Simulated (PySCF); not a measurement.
**Radial density of Ds¹⁰⁸⁺ (darmstadtium, charge +108)**

UHF, 1s2, closed-shell 1S. Calculation: PySCF 2.14, in an even-tempered Gaussian basis (15 s from 480 bohr⁻², ratio 2.2; 7 p from 720 bohr⁻², ratio 2.4; 4 d from 2200 bohr⁻², ratio 2.4; 3 f from 3200 bohr⁻², ratio 2.4; 3 g from 4900 bohr⁻², ratio 2.4); the non-relativistic Hamiltonian (point nucleus).

```tsv
r (bohr)	4πr²ρ (e/bohr)
0.000234	0.5526
0.000394	1.510
0.000663	4.025
0.00112	10.31
0.00188	24.67
0.00316	52.68
0.00531	92.87
0.00893	118.6
0.0150	88.19
0.0253	26.41
0.0425	1.715
0.0715	0.008151
```

A non-relativistic calculation at this Z misses sizeable relativistic shifts.
